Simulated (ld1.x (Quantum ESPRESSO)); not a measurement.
**Pseudopotential generation for plutonium: ultrasoft, Wu–Cohen, scalar-relativistic.**

```
Element                 : plutonium (Pu)
Generator               : ld1.x (Quantum ESPRESSO) 7.5
Type                    : ultrasoft
Functional              : Wu–Cohen
Relativity              : scalar-relativistic
Frozen core             : [Xe] 4f14 5d10
Valence charge          : 16
Reference configuration : 5f6 6s2 6p6 6d0 7s2 7p0
Partial waves           : 6s (bound): rcut 2.50, rcutus 2.75 bohr; 7s (bound): rcut 2.50, rcutus 2.75 bohr; 6p (bound): rcut 2.80, rcutus 3.20 bohr; 7p (bound, empty): rcut 2.80, rcutus 3.20 bohr; 6d (bound, empty): rcut 2.85, rcutus 3.70 bohr; 6d channel at 1.7 Ry: rcut 2.85, rcutus 3.70 bohr; 5f (bound): rcut 1.05, rcutus 1.30 bohr; 5f channel at 2.9 Ry: rcut 1.05, rcutus 1.30 bohr
Local potential         : all-electron potential smoothed inside 1.60 bohr (lloc = -2)
Core correction         : none
Augmentation charge     : PSQ, inside the norm-conserving radii
```

Poles of the logarithmic derivatives, all-electron (AE) and pseudo (PS). s: poles at 0.5, 4.5 (AE) and 0.5, 2.5, 4.8 (PS) Ry. p: poles at -1.6, 1.5 (AE) and -2.6, -1.6, 1.3 (PS) Ry. d: poles at 0.2, 3.1 (AE) and 0.2, 3.0 (PS) Ry. f: poles at -0.1, 2.1 (AE) and -0.1, 2.1 (PS) Ry. Test radius 4.01 bohr.

* Configuration tests: test run stopped at test 1 of 7 (negative rho)
* Lowest eigenvalue of the overlap operator: -0.21 (p channel); it is negative, so in a basis up to 400 Ry S is not positive definite and the file is unfit for use
* Density cutoff estimated by the generator: 609 Ry

The ghost test of this file was not conclusive. Its overlap operator is not positive definite in a basis up to 400 Ry (lowest eigenvalue p -0.21), so the file is unfit for use: the generalised eigenproblem breaks down once the basis is large enough, and its test numbers describe a broken file.

Cost: the run behind this took 2 s on one thread (processor not recorded).
